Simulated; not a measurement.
`c1cc2sc(-c3cc4sc(-c5cc6sc(-c7cc8sccc8s7)cc6s5)cc4s3)cc2s1` with charge -1. Total charge -1; doublet. Geometry r2SCAN-D4/def2-SVP, that of the neutral singlet; atoms count from 1.

```xyz
42

C   -11.245    1.446   -0.900
C   -10.260    2.212   -1.480
C    -8.971    1.723   -1.138
S    -7.341    2.188   -1.505
C    -6.698    0.862   -0.536
C    -5.275    0.683   -0.425
C    -4.261    1.444   -0.998
C    -2.984    0.953   -0.656
S    -1.353    1.420   -1.021
C    -0.710    0.091   -0.055
C     0.710   -0.088    0.056
C     1.725    0.671   -0.519
C     3.002    0.180   -0.176
S     4.633    0.644   -0.544
C     5.275   -0.682    0.426
C     6.698   -0.861    0.536
C     7.710   -0.101   -0.035
C     8.990   -0.595    0.306
S    10.624   -0.135   -0.055
C    11.244   -1.450    0.898
C    10.259   -2.218    1.475
C     8.971   -1.726    1.135
S     7.340   -2.192    1.500
C     4.261   -1.440    1.002
C     2.984   -0.949    0.659
S     1.353   -1.414    1.027
C    -1.725   -0.670    0.518
C    -3.001   -0.179    0.176
S    -4.632   -0.645    0.541
C    -7.709    0.103    0.038
C    -8.990    0.594   -0.306
S   -10.624    0.135    0.057
H   -12.324    1.579   -0.982
H   -10.465    3.076   -2.114
H    -4.453    2.311   -1.632
H     1.533    1.536   -1.156
H     7.518    0.767   -0.668
H    12.323   -1.584    0.979
H    10.463   -3.084    2.106
H     4.453   -2.306    1.638
H    -1.533   -1.537    1.152
H    -7.517   -0.763    0.674
```

Single mean-field runs in def2-SVP are fitted with def2-universal-jkfit.

Question: Estimate the Mulliken populations of the heavy atoms from the PBE0/def2-SVP orbitals of the program.

Answer: 
```tsv
atom	charge (e)	spin (α − β)
C1	-0.15	0.09
C2	0.00	-0.04
C3	-0.08	0.07
S4	0.09	0.03
C5	-0.09	-0.03
C6	-0.11	0.12
C7	-0.05	-0.01
C8	-0.06	0.04
S9	0.08	0.04
C10	-0.10	0.05
C11	-0.10	0.05
C12	-0.07	0.07
C13	-0.05	-0.02
S14	0.08	0.03
C15	-0.11	0.12
C16	-0.09	-0.03
C17	-0.07	0.12
C18	-0.08	-0.05
S19	0.08	0.01
C20	-0.15	0.09
C21	0.00	-0.04
C22	-0.08	0.07
S23	0.09	0.03
C24	-0.05	-0.01
C25	-0.06	0.04
S26	0.08	0.04
C27	-0.07	0.07
C28	-0.05	-0.02
S29	0.08	0.03
C30	-0.07	0.12
C31	-0.08	-0.05
S32	0.08	0.01
```
Mulliken values depend strongly on the basis.

Question: Where does the spin sit?

Answer: Summed by element: C 0.81, S 0.22, H -0.03, of 1 unpaired in all. Largest on single atoms: C15 0.12, C6 0.12, C17 0.12.

Question: And the Mayer bond orders between heavy atoms (over 0.3)?

Answer: C1–C2 1.55 (1.38 Å); C1–S32 1.12 (1.74 Å); C2–C3 1.29 (1.42 Å); C3–S4 1.05 (1.73 Å); C3–C31 1.41 (1.40 Å); S4–C5 1.08 (1.76 Å); C5–C6 1.26 (1.44 Å); C5–C30 1.45 (1.39 Å); C6–C7 1.41 (1.39 Å); C6–S29 1.06 (1.76 Å); C7–C8 1.35 (1.41 Å); C8–S9 1.04 (1.73 Å); C8–C28 1.36 (1.40 Å); S9–C10 1.06 (1.76 Å); C10–C11 1.30 (1.44 Å); C10–C27 1.39 (1.39 Å); C11–C12 1.39 (1.39 Å); C11–S26 1.06 (1.76 Å); C12–C13 1.35 (1.41 Å); C13–S14 1.05 (1.74 Å); C13–C25 1.36 (1.40 Å); S14–C15 1.06 (1.76 Å); C15–C16 1.26 (1.44 Å); C15–C24 1.41 (1.39 Å); C16–C17 1.45 (1.39 Å); C16–S23 1.08 (1.76 Å); C17–C18 1.29 (1.41 Å); C18–S19 1.07 (1.74 Å); C18–C22 1.41 (1.40 Å); S19–C20 1.12 (1.74 Å); C20–C21 1.55 (1.38 Å); C21–C22 1.29 (1.42 Å); C22–S23 1.05 (1.73 Å); C24–C25 1.35 (1.41 Å); C25–S26 1.04 (1.73 Å); C27–C28 1.35 (1.41 Å); C28–S29 1.05 (1.74 Å); C30–C31 1.29 (1.41 Å); C31–S32 1.07 (1.74 Å).
